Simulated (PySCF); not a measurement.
Compound: 3-phenylpropionitrile, C9H9N.
Atom-mapped SMILES: `[N:1]#[C:2][CH2:3][CH2:4][c:5]1[cH:6][cH:7][cH:8][cH:9][cH:10]1` (hydrogens: H11, H12 on C3; H13, H14 on C4; H15 on C6; H16 on C7; H17 on C8; H18 on C9; H19 on C10)

The same species was optimised twice, with GFN2-xTB and with PBE0-D3(BJ)/def2-SVP (PySCF), and the same property calculations (PySCF, gas phase) were run on both structures.

```csv
coordinate,GFN2-xTB,PBE0-D3(BJ)/def2-SVP,change
C2–C3 (Å),1.440,1.458,+0.018
N1≡C2 (Å),1.143,1.157,+0.014
C5–C6 (Å),1.389,1.399,+0.010
C5–C10 (Å),1.389,1.399,+0.010
C6–C7 (Å),1.383,1.393,+0.010
C9–C10 (Å),1.383,1.393,+0.010
C8–C9 (Å),1.384,1.394,+0.010
C7–C8 (Å),1.384,1.394,+0.010
C3–C4 (Å),1.541,1.538,-0.003
C4–C5 (Å),1.504,1.505,+0.001
C3–C4–C5 (°),110.6,113.1,+2.5
C2–C3–C4 (°),111.2,113.0,+1.8
N1–C2–C3 (°),179.2,178.4,-0.8
C6–C5–C10 (°),119.1,118.6,-0.5
C5–C10–C9 (°),120.5,120.9,+0.4
C4–C5–C6 (°),120.6,120.9,+0.3
C5–C6–C7 (°),120.4,120.7,+0.3
C7–C8–C9 (°),119.8,119.6,-0.2
C2–C3–C4–C5 (°),64,65,+1
C3–C4–C5–C6 (°),-90,-88,+2
```

Rotational constants: A = 2565, B = 951.5, C = 793.4 MHz (GFN2-xTB) against A = 2570, B = 907.9, C = 758.2 MHz (PBE0-D3(BJ)/def2-SVP). Point groups within 0.08 Å: C1 and C1.

On the GFN2-xTB structure: HOMO (eV) -7.34 [PBE0/pcSseg-1]; LUMO (eV) -0.40 [PBE0/pcSseg-1]; dipole (D) 3.68 [PBE0/pcSseg-1]; GIAO shielding of N1 (ppm) -35.8 [PBE0/pcSseg-1]; GIAO shielding of C2 (ppm) 63.4 [PBE0/pcSseg-1]; GIAO shielding of C3 (ppm) 164.0 [PBE0/pcSseg-1]; GIAO shielding of C4 (ppm) 149.9 [PBE0/pcSseg-1]; GIAO shielding of C5 (ppm) 43.0 [PBE0/pcSseg-1]; GIAO shielding of C6/C10 (mean) (ppm) 52.2 [PBE0/pcSseg-1]; GIAO shielding of C7/C9 (mean) (ppm) 52.3 [PBE0/pcSseg-1]; GIAO shielding of C8 (ppm) 53.8 [PBE0/pcSseg-1].

What do these properties become on the PBE0-D3(BJ)/def2-SVP structure?

```tsv
property	level	on GFN2-xTB	on PBE0-D3(BJ)/def2-SVP	change
HOMO (eV)	PBE0/pcSseg-1	-7.34	-7.34	0.00
LUMO (eV)	PBE0/pcSseg-1	-0.40	-0.48	-0.08
dipole (D)	PBE0/pcSseg-1	3.68	3.75	+0.07
energy, GFN2-xTB geometry as zero (kcal/mol)	PBE0/pcSseg-1	0.0	-0.7	-0.7
GIAO shielding of N1 (ppm)	PBE0/pcSseg-1	-35.8	-42.8	-7.0
GIAO shielding of C2 (ppm)	PBE0/pcSseg-1	63.4	60.7	-2.7
GIAO shielding of C3 (ppm)	PBE0/pcSseg-1	164.0	161.9	-2.1
GIAO shielding of C4 (ppm)	PBE0/pcSseg-1	149.9	149.6	-0.3
GIAO shielding of C5 (ppm)	PBE0/pcSseg-1	43.0	41.4	-1.6
GIAO shielding of C6/C10 (mean) (ppm)	PBE0/pcSseg-1	52.2	49.4	-2.8
GIAO shielding of C7/C9 (mean) (ppm)	PBE0/pcSseg-1	52.3	49.8	-2.5
GIAO shielding of C8 (ppm)	PBE0/pcSseg-1	53.8	51.0	-2.8
```

The heavy atoms differ by 0.061 Å rms after alignment. Among bonds between heavy atoms C2–C3 changes most (+0.018 Å). Changes are differences of the printed values. Neither structure is proved a minimum here.

Conformer computed: `[N:1]#[C:2][CH2:3][CH2:4][c:5]1[cH:6][cH:7][cH:8][cH:9][cH:10]1`: C2–C3–C4–C5 65°, C3–C4–C5–C6 -88°.

Wall times with 19 atoms in the input: PBE0/pcSseg-1 NMR shielding (2 runs), 38 s each; PBE0-D3(BJ)/def2-SVP geometry optimisation, 84 s. They ran on one thread (processor not recorded). The times give a sense of scale, and aren't a controlled comparison.
